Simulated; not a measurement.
Cost and result up the ladder for the cluster Si₇F₂ (9 atoms). Charge 0, multiplicity 1. Geometry: PBE-D4/def2-SVP.

```tsv
atom	x (Å)	y (Å)	z (Å)
Si1	-1.141	-2.204	0.443
Si2	0.210	0.721	-1.470
Si3	-0.491	1.670	1.165
Si4	-1.644	0.102	-0.104
Si5	0.696	-0.400	0.764
Si6	0.356	-1.592	-1.314
Si7	1.623	1.927	0.086
F8	1.388	-2.560	-2.152
F9	-0.997	2.335	2.582
```

The program on 4 threads of AMD EPYC 7B13 on a shared host. Times are rough, and most runs start from the orbitals of an earlier one. PBE0-D4/def2-TZVPD serves as the yardstick here, not as an exact answer. Differences are given only for rows in sets of like size (and for xTB, whose basis is part of the method), since another set adds its own error. Binding counts from free atoms at the same level (Si triplet, F doublet; other spins of the atoms weren't run), without zero-point energy or a counterpoise term.

B3LYP takes the VWN-RPA correlation. Correlated methods freeze 37 core orbitals. The rows differ in basis, and correlated rows in double-zeta sets carry the largest basis error. The structure comes from a short search, and lower isomers may exist.

Correlated methods converge slowly with the basis, most of all in double-zeta sets.

```csv
level,functions,binding energy per atom (eV),difference from PBE0-D4/def2-TZVPD (eV),remarks
CCSD(T)/def2-SVP,154,3.32,–,large T1 (0.021)
PBE0-D4/def2-SVP,154,3.79,–,–
r2SCAN-D4/def2-TZVP (with forces),321,3.90,0.03,–
BLYP-D4/def2-TZVPD,381,3.74,-0.13,–
B3LYP-D4/6-31G,109,2.94,–,–
PBE0-D4/def2-TZVPD,381,3.87,0.00,–
HF/STO-3G,73,2.69,–,–
HF/6-31G,109,1.33,–,–
PBE-D4/def2-SVP,154,3.96,–,–
PBE-D4/def2-TZVP,321,4.02,0.15,–
B3LYP-D4/def2-TZVP,321,3.69,-0.18,–
PBE0-D4/def2-TZVP,321,3.87,0.00,–
BLYP-D4/def2-TZVP,321,3.74,-0.13,–
RPA@PBE/def2-TZVP,321,3.33,-0.54,–
```

Problem. Estimate how long each takes.

Solution. HF/STO-3G 0.65 s; HF/6-31G 1.2 s; PBE-D4/def2-SVP 2.3 s; B3LYP-D4/6-31G 2.6 s; PBE0-D4/def2-SVP 3.4 s; PBE-D4/def2-TZVP 4.7 s; BLYP-D4/def2-TZVP 4.7 s; BLYP-D4/def2-TZVPD 10 s; B3LYP-D4/def2-TZVP 11 s; r2SCAN-D4/def2-TZVP (with forces) 12 s; PBE0-D4/def2-TZVP 12 s; RPA@PBE/def2-TZVP 13 s; PBE0-D4/def2-TZVPD 18 s; CCSD(T)/def2-SVP 19 s. On shared hardware such times vary by a factor of up to 3.
